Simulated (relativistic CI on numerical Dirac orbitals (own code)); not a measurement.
Method of calculation: Dirac-Coulomb-Breit CI, KLI orbitals optimised for each configuration, QED by a radiative potential, unscaled Slater integrals (own radial code, finite nucleus).

The strongest absorption lines from the ground level of an ion, among the configurations computed and to levels below about 4080 eV (vacuum wavelength in Å, gf): 3.1251 (0.64), 3.1567 (0.72), 3.1783 (1.3), 3.2930 (0.74), 3.4707 (0.76), 3.4825 (0.49), 15.397 (1.5), 16.146 (0.51).

Q: Which ion is it?
A. Lr77+
B. Bk69+
C. Bk71+
D. Pa65+

A: C. Bk71+ has 26 electrons and the ground level 3s2.3p6.3d8 3F_4; the strongest line goes to 3s2.3p5.3d9 3D°_3. The pattern of lines fixes the number of electrons, and along that sequence the line energies rise steadily with the charge (about as its square where n changes within one kind of shell, about linearly where n is kept but much faster in heavy ions where fine structure, which grows about as Z⁴, sets the gap, and irregularly where shells cross), which fixes Z. Configurations outside the model, such as inner-shell arrays, can give stronger lines. At this charge energies of transitions that change n are usually good to better than 1 %, and those within a shell (Δn = 0) to a few per cent.

LS names give the leading component of a level, which can be under half, so a name can repeat, a term be missing and a line seem to break the LS rules.

Time and hardware: the run behind this took 0.67 s of wall time on one thread (processor not recorded).
